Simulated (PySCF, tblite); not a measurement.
Isomers of C4H11NOSi, one GFN2-xTB conformer each. Single-point energies are computed at PBE0/pcSseg-1 (PySCF, gas phase, no added dispersion term), electronic only.

```csv
SMILES,GFN2-xTB relative energy (kJ/mol)
C=N[SiH2]OC(C)C,62.4
C=N[Si@H](C)OCC,105.5
C=CC[Si@@H](N)OC,117.1
CO[Si@@H]1CCCN1,8.7
O[SiH2]NC1CCC1,0.0
C=CCN(C)[SiH2]O,62.6
C=CC[Si@@H](O)NC,97.8
```

Conformers: `[CH2:1]=[N:2][SiH2:3][O:4][CH:5]([CH3:6])[CH3:7]` with C1–N2–Si3–O4 128°, N2–Si3–O4–C5 62°, Si3–O4–C5–C6 -84°; `[CH2:1]=[N:2][Si@H:3]([CH3:4])[O:5][CH2:6][CH3:7]` with C1–N2–Si3–C4 -7°, N2–Si3–O5–C6 -57°, Si3–O5–C6–C7 73°; `[CH2:1]=[CH:2][CH2:3][Si@@H:4]([NH2:5])[O:6][CH3:7]` with C1–C2–C3–Si4 106°, C2–C3–Si4–N5 60°, C3–Si4–N5–H 168° and -54°, C3–Si4–O6–C7 -175°; `[CH3:1][O:2][Si@@H:3]1[CH2:4][CH2:5][CH2:6][NH:7]1` with C1–O2–Si3–C4 -90°, O2–Si3–C4–C5 -99°, Si3–C4–C5–C6 -32°, C4–C5–C6–N7 45°, C5–C6–N7–Si3 -38°; `[OH:1][SiH2:2][NH:3][CH:4]1[CH2:5][CH2:6][CH2:7]1` with H–O1–Si2–N3 -51°, O1–Si2–N3–C4 -52°, Si2–N3–C4–C5 162°, N3–C4–C5–C6 133°, C4–C5–C6–C7 -12°, C5–C6–C7–C4 12°, N3–C4–C7–C6 -132°; `[CH2:1]=[CH:2][CH2:3][N:4]([CH3:5])[SiH2:6][OH:7]` with C1–C2–C3–N4 -129°, C2–C3–N4–C5 68°, C3–N4–Si6–O7 166°, N4–Si6–O7–H -54°; `[CH2:1]=[CH:2][CH2:3][Si@@H:4]([OH:5])[NH:6][CH3:7]` with C1–C2–C3–Si4 97°, C2–C3–Si4–O5 -54°, C3–Si4–O5–H 48°, C3–Si4–N6–C7 -174°.

Q: What does PBE0/pcSseg-1 give for the same structures?

A: 
```csv
SMILES,PBE0/pcSseg-1 E (Eh),PBE0/pcSseg-1 (kJ/mol),GFN2-xTB (kJ/mol),point group
CO[Si@@H]1CCCN1,-578.06570,0.0,8.7,C1
C=CC[Si@@H](O)NC,-578.05603,25.4,97.8,C1
C=CC[Si@@H](N)OC,-578.04604,51.6,117.1,C1
O[SiH2]NC1CCC1,-578.04406,56.8,0.0,C1
C=N[Si@H](C)OCC,-578.04285,60.0,105.5,C1
C=CCN(C)[SiH2]O,-578.03061,92.1,62.6,C1
C=N[SiH2]OC(C)C,-578.02946,95.2,62.4,C1
```

GFN2-xTB puts O[SiH2]NC1CCC1 lowest instead; measured from each level's own lowest isomer, the values differ by up to 72.4 kJ/mol (C=CC[Si@@H](O)NC: 97.8 against 25.4). As drawn, the lowest has an N–H bond and an Si–C bond, which the highest lacks; the highest has a C=N bond, which the lowest lacks. Neighbours about 10 kJ/mol apart or less (C=CC[Si@@H](N)OC and O[SiH2]NC1CCC1; O[SiH2]NC1CCC1 and C=N[Si@H](C)OCC; C=CCN(C)[SiH2]O and C=N[SiH2]OC(C)C) can change places with a better method, another conformer or zero-point energy.

Q: Which frontier levels, dipoles and rotational constants go with these structures?

A: 
```json
{"SMILES": "CO[Si@@H]1CCCN1", "HOMO (eV, PBE0/pcSseg-1)": "-6.60", "LUMO (eV)": "1.28", "dipole (D)": "0.80", "A, B, C (MHz)": "4806, 1421, 1243"}
{"SMILES": "C=CC[Si@@H](O)NC", "HOMO (eV, PBE0/pcSseg-1)": "-6.80", "LUMO (eV)": "0.33", "dipole (D)": "1.74", "A, B, C (MHz)": "3513, 1262, 1180"}
{"SMILES": "C=CC[Si@@H](N)OC", "HOMO (eV, PBE0/pcSseg-1)": "-6.89", "LUMO (eV)": "0.41", "dipole (D)": "2.10", "A, B, C (MHz)": "4859, 1083, 959.5"}
{"SMILES": "O[SiH2]NC1CCC1", "HOMO (eV, PBE0/pcSseg-1)": "-6.74", "LUMO (eV)": "0.96", "dipole (D)": "1.75", "A, B, C (MHz)": "5498, 1043, 1018"}
{"SMILES": "C=N[Si@H](C)OCC", "HOMO (eV, PBE0/pcSseg-1)": "-6.85", "LUMO (eV)": "-0.77", "dipole (D)": "1.14", "A, B, C (MHz)": "2759, 1653, 1142"}
{"SMILES": "C=CCN(C)[SiH2]O", "HOMO (eV, PBE0/pcSseg-1)": "-6.51", "LUMO (eV)": "0.22", "dipole (D)": "1.62", "A, B, C (MHz)": "5398, 1033, 956.5"}
{"SMILES": "C=N[SiH2]OC(C)C", "HOMO (eV, PBE0/pcSseg-1)": "-7.01", "LUMO (eV)": "-0.85", "dipole (D)": "1.11", "A, B, C (MHz)": "4387, 1194, 989.9"}
```

Q: What happens when harmonic zero-point energies from GFN2-xTB frequencies are added?

A: 
```
          SMILES  ZPE (kJ/mol)  electronic (kJ/mol)  with ZPE (kJ/mol)
 CO[Si@@H]1CCCN1         391.9                  0.0                0.0
C=CC[Si@@H](O)NC         380.7                 25.4               14.2
C=CC[Si@@H](N)OC         379.2                 51.6               38.9
  O[SiH2]NC1CCC1         384.7                 56.8               49.6
 C=N[Si@H](C)OCC         378.7                 60.0               46.8
 C=CCN(C)[SiH2]O         375.3                 92.1               75.5
 C=N[SiH2]OC(C)C         375.1                 95.2               78.3
```

The zero-point energies span 16.8 kJ/mol. The lowest isomer stays, but the order above it changes.

Wall times with 18 atoms in the input: PBE0/pcSseg-1 NMR shielding in PySCF (7 runs), 43 to 66 s each. They ran on one thread of Arm Neoverse N1 or Intel Xeon at 2.7 GHz. The hosts were shared with other jobs, which can slow a run.
